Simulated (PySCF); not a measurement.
Screening by computed properties: pick the candidate that meets the target.

Each SMILES stands for a single optimised conformer of the isolated species (atoms past krypton carry core potentials, spin–orbit coupling is left out). Electronic properties by PySCF.

Dipoles, sizes and rotational constants follow the conformer. The torsions of the flexible species, by atom-mapped SMILES:
- `[CH3:1][c:2]1[p:3][cH:4][c:5]([CH:6]([CH3:7])[CH3:8])[s:9]1`: C4–C5–C6–C7 -56°
- `[F:1][P:2]([F:3])[P:4]([P:5]([F:6])[F:7])[P:8]([F:9])[F:10]`: F1–P2–P4–P5 -50°, P2–P4–P5–F6 118°, P2–P4–P8–F9 -43°
- `[O:1]=[CH:2][SiH2:3][SH:4]`: O1–C2–Si3–S4 0°, H–S4–Si3–C2 0°

The conformers of `CCC1CCCCC1` and `[SiH3][NH][GeH]1[CH2]CC[CH2]1` aren't listed.

(1) Wanted: static isotropic polarisability between 110 au and 120 au (B3LYP/def2-SVPD) and HOMO energy above -7.8 eV (B3LYP/def2-SVPD), at PBE0-D3(BJ)/def2-SVP geometries. Which candidate meets both?
A. `[SiH3][NH][GeH]1[CH2]CC[CH2]1`
B. `FP(F)P(P(F)F)P(F)F`
C. `[H][Pd]([H])(<-[NH3])<-[NH3]`
D. `O=C[SiH2]S`
E. `C(C1CCCCC1)C`
F. `C(c1cpc(s1)C)(C)C`

(2) Wanted: HOMO–LUMO gap between 4.7 eV and 5 eV (B3LYP/def2-SVPD) and lowest singlet excitation below 6 eV (TDDFT B3LYP/def2-SVPD), at PBE0-D3(BJ)/def2-SVP geometries. Which candidate meets both?
A. `FP(F)P(P(F)F)P(F)F`
B. `[SiH3][NH][GeH]1[CH2]CC[CH2]1`
C. `CCC1CCCCC1`
D. `[H][Pd]([H])(<-[NH3])<-[NH3]`
E. `CCOB(C)C`
F. `O=C[SiH2]S`
G. `CC1=PC=C(C(C)C)S1`

Results:

(1) A. Computed values:
| species | static isotropic polarisability | HOMO energy |
| --- | --- | --- |
| O=C[SiH2]S | 65.2 au | -7.35 eV |
| [H][Pd]([H])(<-[NH3])<-[NH3] | 69.0 au | -4.96 eV |
| C(C1CCCCC1)C | 95.3 au | -8.01 eV |
| FP(F)P(P(F)F)P(F)F | 107.7 au | -7.58 eV |
| [SiH3][NH][GeH]1[CH2]CC[CH2]1 | 112.0 au | -6.61 eV |
| C(c1cpc(s1)C)(C)C | 128.4 au | -6.24 eV |

(2) G. Computed values:
| species | HOMO–LUMO gap | lowest singlet excitation |
| --- | --- | --- |
| [H][Pd]([H])(<-[NH3])<-[NH3] | 4.42 eV | 3.68 eV |
| CC1=PC=C(C(C)C)S1 | 4.95 eV | 4.66 eV |
| O=C[SiH2]S | 5.06 eV | 3.42 eV |
| FP(F)P(P(F)F)P(F)F | 5.39 eV | 4.46 eV |
| [SiH3][NH][GeH]1[CH2]CC[CH2]1 | 6.62 eV | 5.62 eV |
| CCOB(C)C | 7.96 eV | 6.76 eV |
| CCC1CCCCC1 | 8.53 eV | 7.70 eV |

Timing: 7 timed runs behind this (TDDFT B3LYP/def2-SVPD; inputs of 8 to 24 atoms) took 32 s to 8.5 min of wall time each (median 3.9 min), on one thread of various AMD EPYC and Arm Neoverse processors (where recorded). Some hosts were shared with other jobs.
